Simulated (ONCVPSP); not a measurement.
## How hard is this Pa (Z = 91) ONCV potential?

```
Element                 : protactinium (Pa)
Generator               : ONCVPSP 4.0.1
Type                    : optimised norm-conserving Vanderbilt (ONCV)
Functional              : PBEsol
Relativity              : scalar-relativistic
Frozen core             : [Xe] 4f14 5d10
Valence charge          : 13
Reference configuration : 5f3 6s2 6p6 7s2
Partial waves           : 6s+7s: rc 2.70 bohr, ncon 3, nbas 6, qcut 4.8 1/bohr, 2 projectors; 6p: rc 2.95 bohr, ncon 3, nbas 6, qcut 5.4 1/bohr, 2 projectors, debl 2.8 Ha; d scattering state at 0.4 Ha: rc 3.15 bohr, ncon 3, nbas 7, qcut 3.1 1/bohr, 2 projectors, debl 0.7 Ha; 5f: rc 1.70 bohr, ncon 3, nbas 8, qcut 11.6 1/bohr, 2 projectors, debl 3.6 Ha
Local potential         : polynomial inside 1.55 bohr (lpopt 3, dvloc0 0 Ha)
Core correction         : none
```

In the d channel the program set the typed energies aside and used 0.050, 0.750 Ha.

**Question.** For each optimised wave give the share of its norm inside rc, the residual kinetic energy above qcut (Ha) and the cutoffs (Ha) for errors of 10, 1, 0.1 and 0.01 mHa per electron.

**Answer.**

```
         wave  norm inside rc  residual KE  10 mHa  1 mHa  0.1 mHa     0.01 mHa
           6s           0.980      1.3e-06     4.5    7.0      8.7         10.1
           7s           0.112      7.7e-07     2.2    6.6      8.6         10.1
           6p           0.935      2.9e-08     3.3    4.5      8.8         10.7
p projector 2           0.187      4.8e-07     4.3    9.1     11.5         13.1
d projector 1           0.072      2.5e-05     1.9    3.2      4.2          6.6
d projector 2           0.138      4.7e-04     3.3    4.5      5.9         11.6
           5f           0.581      8.1e-05    30.6   37.1     54.0  not reached
f projector 2           0.152      1.3e-08    36.6   44.7     51.4         56.6
```

The occupied waves need 37 Ha and 54 Ha for 1 and 0.1 mHa. Note: no bound ghost flagged but for a GHOST(-) flag that falls on a real empty level of the atom; GHOST(+) flagged for s at 31.9 eV, p at 108.2 eV. 4 of 4 tests not solved or not reliable.

The ONCVPSP run behind this took 5.8 s of wall time on one thread (processor not recorded).
